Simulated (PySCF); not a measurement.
# Ions at one geometry of [Ce(CO3)]2+

PySCF 2.14.0, RKS PBE0, Ce def2-SVP with ECP28, O def2-SVP, C def2-SVP; non-relativistic Hamiltonian with scalar-relativistic core potentials where named; density fitting; no spin-orbit coupling; singlets restricted, open shells unrestricted. The geometry is relaxed for charge +2, singlet, vacuum:

```xyz
5

Ce    0.0700    0.0000   -0.8648
O     1.7453    0.0000   -0.8752
O    -0.5300    0.0000    1.4016
C    -0.6922    0.0000    2.5904
O    -0.8527    0.0000    3.7080
```

Energies count from the relaxed state; an electron taken off or put on is at rest in vacuum. Charges and spins are Mulliken's.

| state | energy (eV) | spin squared | charge on Ce1 (e) | spin on Ce1 (e) | dipole about the centre of mass (D) |
| --- | --- | --- | --- | --- | --- |
| charge +2, singlet, vacuum | 0.00 | 0.00 | 1.70 | 0.00 | 4.11 |
| charge +1, doublet, vacuum | -12.80 | 0.75 | 1.05 | 1.02 | 4.95 |

Question: What does the state charge +3, doublet, vacuum give?

Answer: energy (eV) 23.21, spin squared 0.78, charge on Ce1 (e) 1.98, spin on Ce1 (e) 0.06, dipole about the centre of mass (D) 5.64.

With an electron taken off (doublet) the charges change, summed by element, by Ce +0.27 e, O +0.61 e, C +0.12 e. The vertical ionisation energy is 23.21 eV, against −ε(HOMO) = 20.87 eV of the relaxed state. The level lies 2.3 eV too high, as is usual for semilocal functionals and global hybrids, which keep a self-interaction error.

With an electron put on (doublet) the charges change, summed by element, by Ce -0.65 e, O -0.29 e, C -0.06 e. The vertical electron affinity is 12.80 eV, against −ε(LUMO) = 15.63 eV of the relaxed state.

Open shells may have lower solutions than those found.

On relaxing from the template, bonds within or between ligands changed, so the formula names the start rather than the bonding at the end. No other spin state of this charge was computed.

Run times: 4 timed runs behind this (inputs of 5 atoms) took 11 s to 6.7 min of wall time each, on 4 threads of Intel Xeon at 2.5 GHz (Skylake/Cascade Lake). The hosts were shared, so the times are rough.
